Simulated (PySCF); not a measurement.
Circular dichroism: `C[Se@](=O)[C@@H]1C=CC1`, C$_{5}$H$_{8}$OSe

Geometry:
| atom | x (Å) | y (Å) | z (Å) |
| --- | --- | --- | --- |
| C1 | 2.392 | -0.228 | -0.257 |
| Se2 | 1.130 | 1.055 | 0.537 |
| O3 | 1.615 | 1.162 | 2.059 |
| C4 | -0.392 | -0.228 | 0.615 |
| C5 | -1.021 | -0.600 | -0.685 |
| C6 | -2.166 | 0.028 | -0.418 |
| C7 | -1.723 | 0.498 | 0.937 |
| H8 | 3.349 | 0.280 | -0.365 |
| H9 | 2.030 | -0.562 | -1.223 |
| H10 | 2.495 | -1.056 | 0.441 |
| H11 | -0.080 | -1.024 | 1.297 |
| H12 | -0.651 | -1.172 | -1.516 |
| H13 | -3.085 | 0.175 | -0.955 |
| H14 | -1.623 | 1.581 | 1.051 |
| H15 | -2.276 | 0.099 | 1.784 |

Computed with TDDFT LC-wPBE/def2-SVPD circular dichroism and optical rotation, one conformer, gas phase in PySCF. Geometry: GFN2-xTB.

The molecule is flexible and this is one conformer; a measurement averages over conformers. The calculation is non-relativistic, which matters for the atoms heavier than Zn.

Problem. Assign R or S to each stereocentre.

Solution. Se2 S, C4 S.

Problem. List the lowest 16 singlet excitations with oscillator and rotatory strengths.

Solution. Rotatory strengths R in 10⁻⁴⁰ esu² cm², velocity form and length form (origin at the centre of mass); f in length form.
```tsv
state	E (eV)	λ (nm)	f	R (velocity)	R (length)	main
1	5.69	218	0.105	-109.2	-109.7	HOMO→LUMO 0.58, HOMO→LUMO+5 0.12
2	5.72	217	0.015	+16.7	+17.4	HOMO→LUMO+2 0.50
3	6.43	193	0.012	+12.9	+12.2	HOMO−1→LUMO+2 0.43, HOMO−1→LUMO+8 0.08
4	6.52	190	0.074	+12.1	+14.8	HOMO→LUMO+1 0.21, HOMO→LUMO 0.19
5	6.69	185	0.067	+54.6	+54.5	HOMO−1→LUMO 0.53
6	7.20	172	0.130	+16.0	+16.2	HOMO→LUMO+3 0.30, HOMO−1→LUMO+1 0.09
7	7.39	168	0.060	-39.0	-39.7	HOMO−2→LUMO 0.37, HOMO−2→LUMO+3 0.17
8	7.50	165	0.055	+17.1	+16.6	HOMO→LUMO+1 0.27, HOMO→LUMO+4 0.20
9	7.56	164	0.051	+63.6	+62.9	HOMO→LUMO+4 0.23, HOMO→LUMO+3 0.21
10	7.83	158	0.029	-122.8	-121.2	HOMO−2→LUMO+2 0.16, HOMO−1→LUMO+4 0.13
11	7.90	157	0.006	+14.0	+15.9	HOMO−4→LUMO 0.21, HOMO−4→LUMO+3 0.14
12	8.00	155	0.038	-31.9	-31.4	HOMO→LUMO+7 0.24, HOMO→LUMO+8 0.22
13	8.11	153	0.028	+34.8	+34.2	HOMO−1→LUMO+4 0.18, HOMO→LUMO+9 0.12
14	8.13	152	0.010	+7.9	+8.3	HOMO−1→LUMO+1 0.35, HOMO−1→LUMO+3 0.16
15	8.29	150	0.063	+19.4	+19.7	HOMO→LUMO+9 0.32, HOMO−1→LUMO+3 0.15
16	8.36	148	0.007	-9.1	-4.1	HOMO→LUMO+6 0.30, HOMO−2→LUMO+2 0.19
```

Among the states computed, the strongest CD band (largest |R|) is state 10. The largest dissymmetry factor in size, g = 4R/(D+G), with D and G the electric and magnetic dipole strengths, is -0.045 for state 10 (velocity form, f = 0.032), among bands with |R| over 0.5. The mirror image has the same energies and oscillator strengths and all R with the opposite sign.

Timing: the PySCF run behind this (15 atoms in its input) took 2.1 min on one thread of Arm Neoverse V1, with a peak memory of 0.96 GiB. The host was shared with other jobs, which can slow a run.
